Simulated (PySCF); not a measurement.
C₂H₁₀Al₂O₄, neutral, multiplicity 1. Atoms are numbered in the order given.

```xyz
18

Al     1.2784    -0.0021     0.0061
Al    -1.2784     0.0021     0.0061
C     -0.0004     1.6725    -0.0679
H      0.8684     2.1154     0.4541
H     -0.8358     2.1246     0.4989
H     -0.0354     2.0664    -1.0939
O      2.0917     0.1775     1.5112
H      2.7944    -0.4051     1.8120
O      2.1365    -0.1563    -1.4741
H      2.9670     0.2978    -1.6408
C      0.0004    -1.6725    -0.0679
H     -0.8684    -2.1154     0.4541
H      0.8358    -2.1246     0.4989
H      0.0354    -2.0664    -1.0939
O     -2.0917    -0.1775     1.5112
H     -2.7944     0.4051     1.8120
O     -2.1365     0.1563    -1.4741
H     -2.9670    -0.2978    -1.6408
```

Coordinates come from a B3LYP-D3(BJ)/def2-SVP optimisation. The isomer is the one that the SMILES or the coordinates give; other isomers of the formula were not compared. One conformer was computed; it need not be the lowest.

Calculation: ωB97X/def2-SVP (PySCF).

ESP charges are fitted to the potential on shells at 1.4 to 2.0 van der Waals radii. Atomic charges (e):

```tsv
atom	ESP fit	meta-Löwdin
Al1	0.95	1.05
Al2	0.95	1.05
C3	-0.76	-0.65
H4	0.23	0.16
H5	0.20	0.15
H6	0.20	0.14
O7	-0.84	-0.75
H8	0.41	0.32
O9	-0.81	-0.74
H10	0.41	0.32
C11	-0.76	-0.65
H12	0.23	0.16
H13	0.20	0.15
H14	0.20	0.14
O15	-0.84	-0.75
H16	0.41	0.32
O17	-0.81	-0.74
H18	0.41	0.32
```
